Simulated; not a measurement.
Consider the ligand exchange at the In–I bond: `[F][InH][I]` + `N#CO` → `N#C[O][InH][F]` + HI.

Isolated molecules relaxed with PBE0-D4/def2-TZVP; ΔE leaves out vibrations. CBS: MP2 limit from def2 TZ/QZ plus the TZ coupled-cluster correction, frozen cores. This one scheme is used for every species. DFT in def2-TZVPP. HSE06 is defined as in plane-wave codes. Elements past krypton have def2 core potentials. For I, In outer-core shells are correlated without core-valence functions, which leaves a few kJ/mol of doubt a bond. One conformer a species, not always the lowest.

```json
{"level": "LDA (SPW92)", "ΔE (kJ/mol)": "82.1", "difference from CCSD(T)/CBS": "0.3"}
{"level": "r2SCANh-D4", "ΔE (kJ/mol)": "81.0", "difference from CCSD(T)/CBS": "-0.8"}
{"level": "HSE06-D4", "ΔE (kJ/mol)": "86.8", "difference from CCSD(T)/CBS": "5.0"}
{"level": "r2SCANh", "ΔE (kJ/mol)": "81.4", "difference from CCSD(T)/CBS": "-0.4"}
{"level": "HF/def2-SVP", "ΔE (kJ/mol)": "89.2", "difference from CCSD(T)/CBS": "7.4"}
{"level": "CCSD/def2-SVP", "ΔE (kJ/mol)": "78.5", "difference from CCSD(T)/CBS": "-3.3"}
{"level": "CCSD(T)/def2-SVP", "ΔE (kJ/mol)": "76.9", "difference from CCSD(T)/CBS": "-4.9"}
{"level": "MP2/def2-QZVPP", "ΔE (kJ/mol)": "83.9", "difference from CCSD(T)/CBS": "2.1"}
{"level": "MP2/CBS(def2)", "ΔE (kJ/mol)": "87.8", "difference from CCSD(T)/CBS": "6.0"}
{"level": "CCSD/CBS(def2)", "ΔE (kJ/mol)": "83.6", "difference from CCSD(T)/CBS": "1.8"}
{"level": "CCSD(T)/CBS", "ΔE (kJ/mol)": "81.8", "difference from CCSD(T)/CBS": "0"}
```

Largest T1 diagnostic among the species: 0.017.

Leaving LDA and LC-ωPBE aside and taking each functional with its dispersion term where it has one, the values, not all of them listed here, spread over 17.8 kJ/mol, from BLYP-D4 to HSE06-D4. In def2-TZVPP, CCSD(T) changes the Hartree–Fock value by −12.5 kJ/mol (the triples alone add −1.8 kJ/mol) and MP2 changes it by −6.5 kJ/mol.

CCSD(T)/CBS has its own doubt, a few kJ/mol and more with outer-core shells, so smaller differences from it don't rank the levels.

Wall-clock times of runs on species here (2 to 6 atoms): BLYP-D4/def2-TZVPP single point (4 runs), 0.3 to 2.7 s each; PBE0-D4/def2-TZVPP single point (4 runs), 0.35 to 3.5 s each; MP2/def2-QZVPP single point (2 runs), 8 to 18 s each; PBE0-D4/def2-TZVP vibrational analysis (4 runs), 3.6 s to 2.2 min each. They ran on 2 threads of AMD EPYC 7R13 or Arm Neoverse V1 (where recorded). Some hosts were shared, so the times are rough. The program was a development build.
